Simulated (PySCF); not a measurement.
A mixed set of molecules.

All values: CAM-B3LYP/def2-SVPD (PySCF) at PBE0-D3(BJ)/def2-SVP geometries, gas phase, one conformer each. Core orbitals are frozen in the response; Δα² is half the sum of the squared differences of the principal polarisabilities.

Question: Rank by dipole moment, highest first.
A. `[Cl:1][CH:2]([Cl:3])[C:4]1=[CH:5][CH:6]=[CH:7][SiH2:8]1` with Cl1–C2–C4–C5 122°
B. `[CH3:1][CH2:2][C@@H:3]([CH3:4])[C:5](=[O:6])[O:7][CH3:8]` with C1–C2–C3–C4 173°, C2–C3–C5–O6 -30°, C3–C5–O7–C8 177°
C. `F/C=C\F` (cis-1,2-difluoroethene)
D. `C[C@@H]1[SiH2][C@H]1F`
E. `C/C([SiH3])=C\F`

Answer: A (2.67 D), C (2.34 D), D (2.01 D), B (1.76 D), E (0.76 D).

Question: Rank by mean static polarisability, lowest first.
A. `O(C)C(=O)[C@@H](CC)C`
B. `F/C=C\F`
C. `[C@@H]1(C)[SiH2][C@H]1F`
D. `ClC(Cl)C1=CC=C[SiH2]1`
E. `C=N[SiH2]c1cccc(F)c1`

Answer: B (4.11 Å³), C (9.69 Å³), A (11.90 Å³), D (16.45 Å³), E (17.05 Å³).

Question: Rank by vertical ionisation energy (ΔSCF), lowest first.
A. `C/C([SiH3])=C\F`
B. `F/C=C\F`
C. `ClC(Cl)C1=CC=C[SiH2]1`
D. `C[C@@H]1[SiH2][C@H]1F`

Answer: C (8.94 eV), D (9.07 eV), A (9.62 eV), B (10.44 eV).

All values together:

```json
{"SMILES": "C=N[SiH2]c1cccc(F)c1", "formula": "C7H8FNSi", "μ (D)": "2.02", "HOMO (eV)": "-8.47", "LUMO (eV)": "-0.03", "α (Å³)": "17.05", "Δα (Å³)": "9.31", "electrons": "80", "α per electron (Å³)": "0.213", "ΔSCF removal energy (eV)": "9.12"}
{"SMILES": "C[C@@H]1[SiH2][C@H]1F", "formula": "C3H7FSi", "μ (D)": "2.01", "HOMO (eV)": "-8.22", "LUMO (eV)": "0.94", "α (Å³)": "9.69", "Δα (Å³)": "2.69", "electrons": "48", "α per electron (Å³)": "0.202", "ΔSCF removal energy (eV)": "9.07"}
{"SMILES": "CC[C@@H](C)C(=O)OC", "formula": "C6H12O2", "μ (D)": "1.76", "HOMO (eV)": "-9.44", "LUMO (eV)": "1.19", "α (Å³)": "11.90", "Δα (Å³)": "2.38", "electrons": "64", "α per electron (Å³)": "0.186", "ΔSCF removal energy (eV)": "–"}
{"SMILES": "ClC(Cl)C1=CC=C[SiH2]1", "formula": "C5H6Cl2Si", "μ (D)": "2.67", "HOMO (eV)": "-8.36", "LUMO (eV)": "-0.97", "α (Å³)": "16.45", "Δα (Å³)": "4.86", "electrons": "84", "α per electron (Å³)": "0.196", "ΔSCF removal energy (eV)": "8.94"}
{"SMILES": "F/C=C\\F", "formula": "C2H2F2", "μ (D)": "2.34", "HOMO (eV)": "-9.10", "LUMO (eV)": "1.17", "α (Å³)": "4.11", "Δα (Å³)": "2.00", "electrons": "32", "α per electron (Å³)": "0.128", "ΔSCF removal energy (eV)": "10.44"}
{"SMILES": "C/C([SiH3])=C\\F", "formula": "C3H7FSi", "μ (D)": "0.76", "HOMO (eV)": "-8.78", "LUMO (eV)": "1.03", "α (Å³)": "9.82", "Δα (Å³)": "3.23", "electrons": "48", "α per electron (Å³)": "0.205", "ΔSCF removal energy (eV)": "9.62"}
```

Conformers: `[CH2:1]=[N:2][SiH2:3][c:4]1[cH:5][cH:6][cH:7][c:8]([F:9])[cH:10]1` with C1–N2–Si3–C4 128°, N2–Si3–C4–C5 15°; `[CH3:1][CH2:2][C@@H:3]([CH3:4])[C:5](=[O:6])[O:7][CH3:8]` with C1–C2–C3–C4 173°, C2–C3–C5–O6 -30°, C3–C5–O7–C8 177°; `[Cl:1][CH:2]([Cl:3])[C:4]1=[CH:5][CH:6]=[CH:7][SiH2:8]1` with Cl1–C2–C4–C5 122°.

A dash marks a removal energy that wasn't run or isn't settled.

By how much does the ΔSCF value exceed −ε(HOMO) over the species that have both?

By 0.58 to 1.34 eV, 0.85 eV on average, over 5 species.

Run times: 6 timed runs behind this (TDDFT CAM-B3LYP/def2-SVPD; inputs of 6 to 20 atoms) took 8.2 s to 19 min of wall time each (median 68 s), on one thread of various AMD EPYC, Arm Neoverse and Intel Xeon processors (where recorded). Some hosts were shared with other jobs.
